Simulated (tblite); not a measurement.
C₇H₁₀Cl (doublet state).
SMILES: `[C@H]12[C](Cl)[C@@H](CCC2)C1`

All values are computed: GFN2-xTB (tblite) harmonic vibrations without scaling, gas phase. This tight-binding method is rough: wavenumbers can miss measured ones by several per cent, in bad cases by 10 to 20. Open shells enter through the occupations alone, without spin polarisation, and single modes of such species can be off by tens of per cent.

Harmonic wavenumbers (cm⁻¹): 93.6, 206.3, 213.5, 294.7, 330.8, 431.2, 482.4, 596.3, 680.0, 783.5, 865.9, 876.9, 903.6, 926.8, 932.5, 986.6, 1011.0, 1037.8, 1056.7, 1076.7, 1088.1, 1109.1, 1139.2, 1158.7, 1171.8, 1204.2, 1211.2, 1233.6, 1253.9, 1263.5, 1272.7, 1325.5, 1338.3, 1346.9, 1470.2, 1483.3, 1484.1, 1515.9, 2964.8, 2969.9, 2972.4, 2975.5, 2982.2, 2988.4, 2991.0, 2995.0, 3001.9, 3021.3.

A = 3445, B = 1256, C = 1168 MHz; mass 129.047 u (most abundant isotopes); point group Cs, symmetry number 1; spin multiplicity 2.

**Question.** What is the zero-point energy?

**Answer.** Half the sum of the wavenumbers: 33360 cm⁻¹ = 95.38 kcal/mol.

**Question.** Give the ideal-gas entropy at 400 K and 1 bar in the rigid-rotor, harmonic-oscillator model (classical rotation).

**Answer.** Translation 41.96, rotation 29.42, vibration 22.47, spin (R ln 2) 1.38: S = 95.2 cal/(mol K).

**Question.** And Cp and H(400 K) − H(0)?

**Answer.** Cp = 40.08 cal/(mol K), of which vibrations give 32.13 (their classical limit is 48 R = 95.4); H(400 K) − H(0) = 8.55 kcal/mol without the zero-point energy, 5.37 from vibrations.

**Question.** Which modes carry the vibrational entropy at 400 K?

**Answer.** 93.6 cm⁻¹: 4.16; 206.3 cm⁻¹: 2.63; 213.5 cm⁻¹: 2.56; 294.7 cm⁻¹: 1.96; 330.8 cm⁻¹: 1.75; 431.2 cm⁻¹: 1.30 cal/(mol K); the other 42 give 8.10 together.

**Question.** Blend soft modes into free rotors: weight 1/[1 + (100 cm⁻¹/ν̃)⁴] for the oscillator and the rest for a rotor with moment μB/(μ + B), μ = h/(8π²ν), B = 10⁻⁴⁴ kg m². What vibrational entropy results?

**Answer.** 21.92 cal/(mol K) in place of 22.47, which changes −T·S at 400 K by +0.22 kcal/mol.

**Question.** How do the functions run with temperature in this model?

**Answer.** 
```csv
T (K),S (cal/(mol K)),Cp (cal/(mol K)),H − H(0) (kcal/mol),G − H(0) (kcal/mol),ln q(vib)
150,70.2,16.3,1.70,-8.83,0.95
250,80.4,24.5,3.72,-16.37,2.22
298.15,85.1,29.4,5.01,-20.36,2.92
600,114.9,57.0,18.37,-50.57,8.17
900,141.2,72.7,38.03,-89.09,13.96
```

q(vib) and H(0) count from the zero-point level.

Hindered rotation and anharmonicity are outside this model.

Time: 0.66 s of wall time. Hardware: one thread, Arm Neoverse V1 (aarch64), shared host with 32 logical CPUs at a one-minute load of 19. The figure is for the frequency step alone.
